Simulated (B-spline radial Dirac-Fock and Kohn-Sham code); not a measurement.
Model: Dirac-Fock ΔSCF + Breit + QED. Program: a B-spline atomic structure program. Free atoms and ions in their tabulated ground configurations, energies from the vacuum level.

Q: Order these levels by binding energy, lowest first.
A. Fm⁶⁺ 3p3/2
B. Cd⁴⁺ 2p3/2
C. Am⁴⁺ 3d3/2
D. Hg²⁺ 3p3/2
E. Ra 3p3/2
F. Md⁵⁺ 3d3/2

A: D (2880.5 eV), B (3605.7 eV), E (3799.5 eV), C (4151.9 eV), F (4971.5 eV), A (5517.0 eV).

Q: Order these levels by binding energy, lowest first.
A. Bk 1s
B. Pa⁵⁺ 1s
C. Fm⁷⁺ 1s
D. No²⁺ 1s
E. Ac⁴⁺ 1s
F. Tl⁵⁺ 1s

A: F (85601.0 eV), E (106796.8 eV), B (112657.3 eV), A (131553.4 eV), C (142041.1 eV), D (149220.1 eV).

Q: Order these levels by binding energy, lowest first.
A. N 1s
B. B⁺ 1s
C. Fm²⁺ 5p3/2
D. Mn⁷⁺ 3p3/2
E. Cd²⁺ 3d3/2
F. Es 5p3/2

A: D (194.2 eV), B (217.7 eV), F (272.9 eV), C (297.8 eV), A (411.9 eV), E (438.2 eV).

Q: Order these levels by binding energy, lowest first.
A. Rn⁺ 3p1/2
B. Rf⁴⁺ 3p1/2
C. Es³⁺ 3p3/2
D. Cm⁵⁺ 3p1/2
E. Cd⁷⁺ 2p1/2
F. Ho²⁺ 2s

A: E (3866.7 eV), A (4174.4 eV), C (5307.0 eV), D (6020.3 eV), B (7777.5 eV), F (9417.4 eV).

Values without a named source are computed, but for edge energies of neutral atoms, which are taken from tables.
